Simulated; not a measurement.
A set of 12 reactions (isomerisation), with CCSD(T)/CBS values in kJ/mol:

| reaction | ΔE |
| --- | --- |
| `CC1=CC1F` → `CC#CCF` | -41.6 |
| `F/C=C(\[SiH3])S` → `C[Si]1(F)CS1` | -347.1 |
| `CC(=O)[Te][SiH3]` → `[SiH3]O/C=C\[TeH]` | 44.1 |
| `C#CC(=C)[SiH3]` → `C=C1C=C[SiH2]1` | -73.1 |
| `[OH][Al]([Br])[O][SiH3]` → `O[SiH](Br)[O][AlH2]` | 77.5 |
| `C[Si](O)(F)[SiH3]` → `FCO[SiH2][SiH3]` | 309.7 |
| `C[O][Ge][S]C` → `CC(=S)[O][GeH3]` | 107.4 |
| `COC1=CC1` → `C=C=CCO` | -119.3 |
| `C=C(O)CC=O` → `CC(=O)/C=C\O` | -67.1 |
| `[CH3][Al]([SiH3])[O][SiH3]` → `[CH3][AlH][O][SiH2][SiH3]` | 12.2 |
| `BC(F)CCl` → `BC(C)(F)Cl` | -39.8 |
| `[SiH3]C[SiH]1CO1` → `COC1[SiH2][SiH2]1` | 195.2 |

Isolated molecules relaxed with PBE0-D4/def2-TZVP; ΔE leaves out vibrations. CCSD(T)/CBS is the MP2 limit (def2-TZVPP, def2-QZVPP) plus CCSD(T) − MP2 in def2-TZVPP, frozen cores. Double bonds are as drawn, so ΔE can hold a change between cis and trans. Functionals use def2-TZVPP. B3LYP here is the variant with VWN-RPA as its local correlation; programs differ in this. Elements past krypton have def2 core potentials. For Br, Ge, Te outer-core shells are correlated without core-valence functions, which leaves a few kJ/mol of doubt a bond. Scalar relativity is left out up to krypton. One conformer a species, not always the lowest. Close contacts that the SMILES don't draw, and that count in the energies: Cl···B 2.08 Å in `BC(C)(F)Cl`.

Task: Give the mean, mean absolute and largest difference (level minus CCSD(T)/CBS, kJ/mol) for: PBE-D4, ωB97X-V, ωB97M-V, B2PLYP, PBE, r2SCAN, B3LYP, MP2/def2-TZVPP, CCSD/def2-TZVPP, CCSD(T)/def2-TZVPP, HF/def2-QZVPP, MP2/def2-QZVPP, MP2/CBS(def2), CCSD/CBS(def2). (An estimate is asked.)

Result: The calculation gave: 
```json
{"level": "PBE-D4", "mean": "-2.2", "mean absolute": "16.8", "largest": "30.6"}
{"level": "ωB97X-V", "mean": "-0.3", "mean absolute": "8.6", "largest": "18.4"}
{"level": "ωB97M-V", "mean": "-0.8", "mean absolute": "4.5", "largest": "8.8"}
{"level": "B2PLYP", "mean": "0.1", "mean absolute": "4.2", "largest": "9.0"}
{"level": "PBE", "mean": "-1.8", "mean absolute": "15.9", "largest": "28.9"}
{"level": "r2SCAN", "mean": "-2.7", "mean absolute": "9.8", "largest": "-22.4"}
{"level": "B3LYP", "mean": "0.5", "mean absolute": "7.4", "largest": "21.0"}
{"level": "MP2/def2-TZVPP", "mean": "0.2", "mean absolute": "6.9", "largest": "-15.9"}
{"level": "CCSD/def2-TZVPP", "mean": "0.0", "mean absolute": "5.7", "largest": "-11.7"}
{"level": "CCSD(T)/def2-TZVPP", "mean": "-1.1", "mean absolute": "4.5", "largest": "-14.5"}
{"level": "HF/def2-QZVPP", "mean": "1.9", "mean absolute": "14.6", "largest": "32.4"}
{"level": "MP2/def2-QZVPP", "mean": "0.8", "mean absolute": "7.0", "largest": "-18.7"}
{"level": "MP2/CBS(def2)", "mean": "1.4", "mean absolute": "7.0", "largest": "-22.3"}
{"level": "CCSD/CBS(def2)", "mean": "1.2", "mean absolute": "2.9", "largest": "8.6"}
```

The largest T1 diagnostic in the set is 0.017, for `CC(=O)/C=C\O` (customary mark 0.02).

CCSD(T)/CBS is a level of theory with its own doubt, and the functionals carry their triple-zeta basis error, so these figures describe this set and don't rank the functionals.

Wall times of runs on species here (9 to 14 atoms): PBE-D4/def2-TZVPP single point (24 runs), 1.1 to 12 s each; B97M-V/def2-TZVPP single point (12 runs), 2.9 to 14 s each; wB97X-V/def2-TZVPP single point (24 runs), 2.8 to 31 s each; MP2/def2-QZVPP single point (24 runs), 10 to 76 s each; PBE0-D4/def2-TZVP relaxation (24 runs), 15 s to 3.7 min each; CCSD(T)/def2-TZVPP single point (24 runs), 32 s to 18 min each. They ran on 2 to 4 threads of various AMD EPYC, Arm Neoverse and Intel Xeon processors (where recorded). Some hosts were shared with other jobs. The program was a development build.
